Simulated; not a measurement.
C6H5CuO (SMILES [O+]#[C-]->[Cu+].c1cc[cH-]c1), singlet, geometry from GFN2-xTB (such geometries of metal compounds can be far from the true shape); B3LYP/pcseg-0.

The input:
Input:
```yaml
crystal:
  periodic: [false, false, false]
  atoms:
    - {symbol: Cu, position_ang: [0.18570993, 0.08131519, 0.31045826]}
    - {symbol: C, position_ang: [-1.69158748, -0.52365510, -0.52738324]}
    - {symbol: C, position_ang: [-0.70150524, -1.47033567, -0.87167620]}
    - {symbol: C, position_ang: [0.28648960, -0.81046375, -1.63550854]}
    - {symbol: C, position_ang: [-0.09297826, 0.54404009, -1.76328993]}
    - {symbol: C, position_ang: [-1.31549713, 0.72129759, -1.07843083]}
    - {symbol: H, position_ang: [-2.61114127, -0.73229888, -0.00827553]}
    - {symbol: H, position_ang: [-0.73605161, -2.52519129, -0.66032254]}
    - {symbol: H, position_ang: [1.13508477, -1.27547793, -2.10692370]}
    - {symbol: H, position_ang: [0.41642099, 1.28977982, -2.34892538]}
    - {symbol: H, position_ang: [-1.89887404, 1.62548294, -1.05188948]}
    - {symbol: O, position_ang: [1.63071372, 0.71402643, 2.72612537]}
    - {symbol: C, position_ang: [1.05895574, 0.46367574, 1.77029609]}
basis:
  gaussian:
    orbitals: pcseg-0.json
hamiltonian:
  xc: b3lyp
```
The basis file holds pcseg-0 in the JSON format of the Basis Set Exchange.

The log (banner, timings and long lists left out):

```
Functional definition: B3LYP
1253 factors; integrals over basis functions are off by at most 5.0e-4 eV
mean field evaluation 1: about -52866.6041 eV, gradient 5.7e1 eV
mean field evaluation 2: about -52822.2919 eV, gradient 1.6e2 eV
mean field evaluation 4: about -52873.2958 eV, gradient 2.6e1 eV
mean field evaluation 8: about -52874.2259 eV, gradient 2.8e-1 eV
mean field evaluation 16: about -52874.5426 eV, gradient 2.9e-4 eV
mean field -52874.54262191 eV, -1943.1036017030 hartree, gradient 1.8e-5 eV, S^2 0.000000; 0 other end points of the search recorded, 0 dependent functions left out
reference -52874.54287875 eV, -1943.1036111417 hartree; 39, 39 occupied and 58, 58 virtual orbitals, 1253 factors
Total energy: -52874.54287875 eV, -1943.1036111417 hartree
```
